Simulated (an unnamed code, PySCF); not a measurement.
H₉GeNSi₂ (SMILES N[SiH2][SiH2][GeH3]), singlet, at a GFN2-xTB geometry. Base run: CASSCF(6,4)/STO-3G (PySCF).

Here is a job for PySCF.
```python
from pyscf import gto, scf, mcscf
import numpy

mol = gto.M(
    atom='''
Si    2.147462   -0.001325    0.641456
N     2.039814    1.153437   -0.634208
Si    0.119597   -1.113555    0.583700
Ge   -1.550561    0.199222   -0.409003
H     3.327445   -0.797416    0.292243
H     2.429031    0.589078    1.966823
H     1.202972    1.707193   -0.735032
H     2.843856    1.711309   -0.872339
H     0.160090   -2.389558   -0.142233
H    -0.356203   -1.470796    1.928399
H    -2.981515   -0.252245   -0.314430
H    -1.391182    0.456751   -1.882669
H    -1.634066    1.604837    0.134598
''',
    basis='sto-3g',
    charge=0,
    spin=0,
    verbose=4,
)

mf = scf.RHF(mol)
mf.kernel()
mc = mcscf.CASSCF(mf, 4, 6)
mc.fix_spin_(ss=0.0)
mc.kernel()
occ = numpy.linalg.eigvalsh(mc.fcisolver.make_rdm1(mc.ci, mc.ncas, mc.nelecas))[::-1]
ss = mc.fcisolver.spin_square(mc.ci, mc.ncas, mc.nelecas)[0]
print('natural occupations', occ.round(4), ' <S^2>', round(ss, 4))
```

Programs used: unnamed code, PySCF; a row that names a program was run with it.

Variants of this job, named by their change:

```tsv
change	ΔE vs base (kcal/mol)	natural occupations	<S^2> of the state
base	0.000	2.00 2.00 1.98 0.02	0.00
orbitals = fixed (CASCI); correction = SC-NEVPT2	-96.2	2.00 2.00 2.00 0.01	0.00
active space = 4 electrons, 4 orbitals	-5.65	1.98 1.98 0.02 0.02	0.00
active space = 2 electrons, 4 orbitals	-0.557	1.98 0.02 0.00 0.00	0.00
correction = SC-NEVPT2	-95.9	2.00 2.00 1.98 0.02	0.00
code = unnamed; correction = SC-NEVPT2, all electrons	___	-	-
start = MP2 natural orbitals	-0.011	2.00 2.00 1.98 0.02	0.00
state_average = 2 states	___	-	-
solver = newton	-0.011	2.00 2.00 1.98 0.02	0.00
fix_spin_ = off	0.000	2.00 2.00 1.98 0.02	0.00
code = unnamed	___	-	-
```

Problem. Some entries are withheld; supply them.

Solution. 
- code = unnamed; correction = SC-NEVPT2, all electrons, ΔE vs base (kcal/mol): -98.4
- state_average = 2 states, ΔE vs base (kcal/mol): 14.87
- code = unnamed, ΔE vs base (kcal/mol): -3.56

Active orbitals are taken around the Fermi level unless the row says otherwise; CASSCF can end in different local minima, and two programs can end on different orbitals. State-averaged rows give the lowest state.
